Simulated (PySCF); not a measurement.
An EPR job on `[CH2][C@@H]1COBO[C@@H]1CF` [radical].

Method: UKS B3LYP, pcH-1 on B C F H O, non-relativistic, mean-field spin-orbit, GIAO (PySCF 2.14.0). Geometry: GFN2-xTB. The input is one job of a driver script: a line of settings, then coordinates in Å.

Command:
```bash
OMP_NUM_THREADS=1 python probes_run.py task.json out
```

Input:
```
{"job": {"kind": "epr", "basis": "pcH-1"}, "charge": 0, "multiplicity": 2}
C     -0.804295    -1.338239    -0.913089
C     -0.692716    -0.352703     0.172613
C     -1.586800     0.892601    -0.105552
O     -1.104487     1.661046    -1.179482
B      0.206061     1.644443    -1.493558
O      1.138592     0.942475    -0.805718
C      0.749180     0.187602     0.319589
C      1.766732    -0.941972     0.501058
F      1.607363    -1.517927     1.735056
H     -1.486382    -2.160302    -0.831132
H     -0.328660    -1.150063    -1.856615
H     -1.011332    -0.788668     1.123550
H     -1.625191     1.520691     0.793653
H     -2.602873     0.575779    -0.360657
H      0.563722     2.269644    -2.411178
H      0.797280     0.832566     1.210954
H      1.621031    -1.726710    -0.247172
H      2.784018    -0.543945     0.449380
```

**Question.** Estimate the output.

**Answer.** 
```
UKS, coarse grid
  cycle   1  E = -470.98824360  |g| = 6.76e-01
  cycle   2  E = -470.79489039  |g| = 1.03e+00
  cycle   3  E = -471.13822055  |g| = 7.16e-02
  cycle   4  E = -471.13982611  |g| = 3.71e-02
  cycle   5  E = -471.14039645  |g| = 1.07e-02
  cycle   6  E = -471.14043419  |g| = 4.81e-03
  cycle   7  E = -471.14044340  |g| = 1.43e-03
  cycle   8  E = -471.14044405  |g| = 6.94e-04
UKS, final grid
  cycle   1  E = -471.14048316  |g| = 1.01e-03
  cycle   2  E = -471.14048259  |g| = 1.67e-03
  cycle   3  E = -471.14048350  |g| = 1.40e-04
  cycle   4  E = -471.14048351  |g| = 3.25e-05
  cycle   5  E = -471.14048351  |g| = 2.27e-05
E = -471.14048351 Eh   <S^2> = 0.7536 (exact 0.7500)
g shifts (ppm)      1          2          3
  rmc          -146       -146       -146
  gc              5         37         31
  oz_so         124        567        746
  total         -16        458        632
hyperfine (MHz)  atom isotope    a_iso     a_fc   dipolar eigenvalues
    0   13C      94.19      94.19    -81.07    -80.43    161.50
    1   13C     -31.84     -31.84     -2.16     -0.32      2.48
    2   13C      77.32      77.32     -6.86     -6.19     13.05
    3   17O      -1.46      -1.46     -1.18      0.26      0.92
    4   11B      -0.10      -0.10     -0.72     -0.50      1.22
    5   17O      -0.46      -0.46     -1.72      0.72      1.00
    6   13C      20.35      20.35     -3.27     -2.77      6.04
    7   13C       7.31       7.31     -2.13     -0.82      2.95
    8   19F       0.98       0.98     -4.00     -1.81      5.81
    9    1H     -63.28     -63.28    -39.28     -0.11     39.39
   10    1H     -61.75     -61.75    -38.99     -0.32     39.31
   11    1H      17.92      17.92     -5.34     -4.08      9.41
   12    1H      18.22      18.22     -3.69     -1.79      5.48
   13    1H      -3.23      -3.23     -6.30     -1.87      8.17
   14    1H      -0.34      -0.34     -1.03     -0.98      2.02
   15    1H       2.03       2.03     -2.53     -1.37      3.91
   16    1H       0.60       0.60     -7.24     -3.75     10.99
   17    1H      -0.12      -0.12     -1.84     -1.17      3.01
```

rmc, gc and oz_so are the mass-correction, gauge-correction and orbital-Zeeman/spin–orbit parts of the g shift along its three principal axes; a_iso is the isotropic hyperfine coupling and a_fc its Fermi-contact part. Atoms in this output count from 0.

**Question.** How far is ⟨S²⟩ from the pure-spin value?

**Answer.** S = 0.5 gives S(S+1) = 0.75; the run has 0.7536, 0.0036 more.

**Question.** Get g_iso from the total shifts.

**Answer.** Their mean is 358 ppm; added to g_e = 2.002319 it gives 2.00268.

In short: ⟨S²⟩ 0.754; g_iso 2.0027.

One conformer (not necessarily the lowest) at the GFN2-xTB geometry, without solvent, vibrations or thermal averaging.

**Question.** How long does this job take on one thread of an Intel Xeon Platinum 8375C at 2.90 GHz (shared host)? And the peak memory of the process?

**Answer.** About 90 s (density and orbital grids were written too), with 1.0 GiB resident at the peak, the Python interpreter and its libraries included.
Labels such as C1 count atoms from 1, the log's own numbers from 0.
